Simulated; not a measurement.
Computed with an electronic-structure code on PBE0-D4/def2-TZVP structures; ΔE is electronic, products minus reactants. CBS: MP2 limit from def2 TZ/QZ plus the TZ coupled-cluster correction, frozen cores. DFT in def2-TZVPP. B3LYP here is the variant with VWN-RPA as its local correlation; programs differ in this. Each species was taken in one conformer, which may not be the lowest.

Consider the cleavage of the Si–Si bond: `N[SiH2][Si](N)(Cl)Cl` + CH₃NH₂ → `CN[SiH2]N` + `N[SiH](Cl)Cl`.

CCSD(T)/CBS gives -67.4 kJ/mol.

(1) Another level gave -74.0 kJ/mol. Which?
A. MP2/def2-TZVPP
B. B3LYP/def2-TZVPP
C. r2SCAN-D4/def2-TZVPP
D. PBE/def2-TZVPP

Largest T1 diagnostic among the species: 0.010.

Results:

(1) A. MP2/def2-TZVPP -74.0, B3LYP -68.9, PBE -51.0, r2SCAN-D4 -62.8 kJ/mol.

The D4 term adds +7.8 kJ/mol with B3LYP and +4.8 kJ/mol with PBE0; it sums over pairs of atoms, weighted by their polarisabilities, and B3LYP, whose exchange is more repulsive, gets the larger term. In def2-TZVPP, CCSD(T) changes the Hartree–Fock value by +16.4 kJ/mol (the triples alone add +2.9 kJ/mol) and MP2 changes it by +10.5 kJ/mol. From PBE to PBE0 (25 % exact exchange), in def2-TZVPP and without D4, ΔE moves by −6.9 kJ/mol.

CCSD(T)/CBS has its own doubt, a few kJ/mol and more with outer-core shells, so smaller differences from it don't rank the levels.

Wall-clock times of runs on species here (7 to 12 atoms): PBE0-D4/def2-TZVPP single point (4 runs), 1.1 to 6.5 s each on 2 to 4 threads, plus one NVIDIA H100 GPU for one of the runs; PBE0-D4/def2-TZVP vibrational analysis (3 runs), 25 to 99 s each on 2 to 4 threads. They ran on AMD EPYC 7B13 or AMD EPYC 7R13 (where recorded). Some hosts and some GPUs were shared, so the times are rough. The program was a development build.
